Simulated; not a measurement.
All-electron atom: neutral fermium in [Hg] 5f12 6p5 7s2 6d1 (not the ground configuration). All-electron calculation, Dirac Kohn-Sham, LDA (Slater exchange, Perdew-Zunger correlation), spin-unpolarised, spherical densities, finite nucleus; open shells fill j = l - 1/2 first; Fermi nuclear charge, rms radius 5.89 fm (estimated from 0.836 A^(1/3) + 0.57 fm). Program: a radial shooting solver on a logarithmic mesh with Libxc functionals. Some entries of the table are withheld. Estimate them.

| orbital | occ. | eigenvalue (eV) | <r> (bohr) |
|---|---|---|---|
| 1s1/2 | 2 | -142038.4 | 0.01202 |
| 2s1/2 | 2 | -27410.63 | 0.04951 |
| 2p1/2 | 2 | -26559.01 | 0.03952 |
| 2p3/2 | 4 | -20718.90 | 0.05090 |
| 3s1/2 | 2 | -7098.411 | 0.1295 |
| 3p1/2 | 2 | -6697.935 | 0.1209 |
| 3p3/2 | 4 | -5323.338 | 0.1412 |
| 3d3/2 | 4 | -4688.664 | 0.1211 |
| 3d5/2 | 6 | -4424.291 | 0.1270 |
| 4s1/2 | 2 | -1892.278 | 0.2794 |
| 4p1/2 | 2 | -1705.064 | 0.2761 |
| 4p3/2 | 4 | -1331.674 | 0.3150 |
| 4d3/2 | 4 | -1034.688 | 0.3086 |
| 4d5/2 | 6 | -968.3737 | 0.3197 |
| 4f5/2 | 6 | (1) | 0.3023 |
| 4f7/2 | 8 | (2) | 0.3076 |
| 5s1/2 | 2 | -436.1453 | 0.5673 |
| 5p1/2 | 2 | -358.4185 | 0.5838 |
| 5p3/2 | 4 | -261.1349 | 0.6659 |
| 5d3/2 | 4 | (3) | 0.7281 |
| 5d5/2 | 6 | (4) | 0.7563 |
| 6s1/2 | 2 | -62.3506 | 1.252 |
| 6p1/2 | 2 | -39.1418 | 1.393 |
| 6p3/2 | 3 | -24.1564 | 1.677 |
| 5f5/2 | 6 | -8.7090 | (5) |
| 5f7/2 | 6 | -6.7226 | (6) |
| 7s1/2 | 2 | -4.9495 | 3.629 |
| 6d3/2 | 1 | -2.0121 | 3.074 |
| 6d5/2 | 0 | -1.4317 | 3.428 |

Answer. 
(1) 4f5/2 eigenvalue (eV): -576.5843
(2) 4f7/2 eigenvalue (eV): -558.1614
(3) 5d3/2 eigenvalue (eV): -147.1327
(4) 5d5/2 eigenvalue (eV): -132.7652
(5) 5f5/2 <r> (bohr): 1.089
(6) 5f7/2 <r> (bohr): 1.133

Run time: the calculation behind this took 0.17 s of wall time on one thread (processor not recorded).
